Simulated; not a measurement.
Results of a calculation; reference values are marked as such.
All-electron atom: Bk49+ in [Kr] 4d10 4f2.

Level of theory: non-relativistic Kohn-Sham, LDA (Slater exchange, Perdew-Wang correlation), spin-unpolarised, spherical densities, point nucleus; relativity is left out, which matters for an element this heavy (a radial shooting solver on a logarithmic mesh with Libxc functionals).

Energy parts (Ry):
| part | energy |
|---|---|
| total | -54997.4527 |
| kinetic | 54988.0454 |
| electron-nucleus | -121787.4857 |
| Hartree | 12536.4156 |
| exchange-correlation | -734.4280 |

Orbitals (lengths in bohr, moments of r in powers of bohr; r(90%) holds 90 % of the orbital's charge):
orbital  occ.  eigenvalue (Ry)  <1/r>  r(90%)       <r^4>
1s          2        -8404.910  96.40  0.0277   2.651e-07
2s          2        -1612.224  22.91  0.0996  0.00004107
2p          6        -1568.162  22.97  0.0884  0.00002537
3s          2        -534.3413  9.158   0.232    0.001242
3p          6        -513.0309  9.123   0.224    0.001067
3d         10        -473.3588  9.058   0.201   0.0006682
4s          2        -241.1414  4.508   0.449     0.01792
4p          6        -231.1755  4.457   0.448     0.01749
4d         10        -213.0289  4.357   0.440     0.01589
4f          2        -189.6958  4.193   0.407     0.01132
5s          0        -136.8753  2.613   0.755      0.1473
5p          0        -132.0034  2.577   0.761      0.1512

The highest occupied level is 4f at -2580.9 eV. Virial ratio -V/T = 2.00017.

Cost: the calculation behind this took 0.1 s of wall time on one thread (processor not recorded).
